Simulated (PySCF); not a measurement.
These are PySCF with M06-2X/def2-TZVP // PBE0-D3(BJ)/def2-SVP values and carry that method's errors. All species are isolated molecules in the gas phase. Delta-SCF ions had no search for a lower state. Excitations are Tamm–Dancoff values on a coarser integration grid. The basis has no diffuse functions, so Rydberg states are missing or too high.

Reference species (SMILES): `Clc1ccccc2cccc1-2` (neutral, multiplicity 1).

```
Property                                       Result
-------------------------------------------  --------
LUMO                                         -1.67 eV
HOMO–LUMO gap                                 5.21 eV
brightest of the four lowest singlets (TDA)   5.52 eV
vertical electron affinity (Delta-SCF)        0.85 eV
```

Changed species: `Clc1ccc2cccccc1-2`.

**Question.** Give the shifts of the LUMO, HOMO–LUMO gap, brightest of the four lowest singlets (TDA) and vertical electron affinity (Delta-SCF).

**Answer.** the LUMO hardly moves; the HOMO–LUMO gap drops by 0.21 eV, to 5.00 eV; the brightest of the four lowest singlets (TDA) increases by 0.04 eV, to 5.56 eV; the vertical electron affinity (Delta-SCF) is nearly the same.
